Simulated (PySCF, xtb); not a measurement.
Al2(mu-OMe)2(OH)4 (C2H10Al2O6), SMILES C[O][Al]([OH])[OH].C[O][Al]([OH])[OH] (of the two monomers; the molecule is their bridged dimer), neutral, multiplicity 1.

GFN2-xTB run with xtb 6.7.1 at its own geometry gives an orbital gap of 7.15 eV and a dipole moment of 0.89 D.

Coordinates come from a PBE0-D3(BJ)/def2-SVP optimisation. The isomer is the one that the SMILES or the coordinates give; other isomers of the formula were not compared. One conformer was computed; it need not be the lowest.

Question: What does PBE0/def2-SVP run with PySCF give? (An estimate is asked for; the answer gives what the named calculation found.)

Answer: gap 8.54 eV (levels -8.13 and 0.41 eV), dipole 0.00 D.
